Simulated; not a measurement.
Program: an electronic-structure code.

Input:

```yaml
accuracy: low
crystal:
  lattice:
    - [5.892531, 0.0, 0.0]
    - [0.0, 5.892531, 0.0]
    - [0.0, 0.0, 5.892531]
  atoms:
    - { symbol: O, position: [0.20912232, 0.43359092, 0.62347755] }
    - { symbol: H, position: [0.11538208, 0.52893566, 0.72323595] }
    - { symbol: H, position: [0.13384468, 0.33985415, 0.51306751] }
    - { symbol: O, position: [0.14777014, 0.79430012, 0.30104633] }
    - { symbol: H, position: [0.2850434, 0.88565385, 0.31035936] }
    - { symbol: H, position: [0.18434395, 0.66308714, 0.39134094] }
    - { symbol: O, position: [0.83603171, 0.19230116, 0.39102175] }
    - { symbol: H, position: [0.90488352, 0.04826447, 0.39004035] }
    - { symbol: H, position: [0.78647451, 0.23676807, 0.53586201] }
    - { symbol: O, position: [0.60432715, 0.27639513, 0.77544857] }
    - { symbol: H, position: [0.55004203, 0.19705116, 0.90114212] }
    - { symbol: H, position: [0.46079783, 0.34648699, 0.72476929] }
    - { symbol: C, position: [0.78708043, 0.70570741, 1.01592034] }
    - { symbol: O, position: [0.68337555, 0.64795285, 1.18369409] }
    - { symbol: O, position: [0.88981819, 0.74155222, 0.85297078] }
basis:
  ecutwfc: 500.0
kpoints:
  mp_grid: { grid: [1, 1, 1] }
hamiltonian:
  xc: r2scan
scf:
  occupations: { method: fermi_dirac, width: 0.05 }
  lower_state_search: "off"
  max_iter: 91
md:
  timestep: 50.0
  n_steps: 25
  ensemble: nve
  temperature: 500.0
  initial_velocities: maxwell_boltzmann
  seed: 873333
```

Command:

```bash
$ dft run input.yaml --threads 1 --pin off --max-ram 3072MiB --backend cpu --events-out ev --progress --plain --runs-dir out
```

Q: What happens when this is run, and what is wrong with the input?

A: The time step is many times too long. The program accepted the input, but its numbers aren't properties of this system. The run was cut off at its time limit.

```
md step     0: t =     0.00 fs  T =   500.0 K  F+E_penalty+E_count = -3790.01244505 eV  E_kin = 0.904820 eV  conserved = -3789.10762506 eV  (10 SCF iters)
md step     1: t =    50.00 fs  T = 38640441.3 K  F+E_penalty+E_count = -3728.32518156 eV  E_kin = 69925.287640 eV  conserved = 66196.96245868 eV  (23 SCF iters)
Error: SIGTERM received: cancelled by the caller after 25 completed SCF iterations
```

Timing: the r2SCAN dynamics run behind this (15 atoms in its input) was stopped at its time limit after 4 min of wall time on one thread of Arm Neoverse V2, with a peak memory of 0.48 GiB. The host was shared, so the time is rough. The program was a development build.
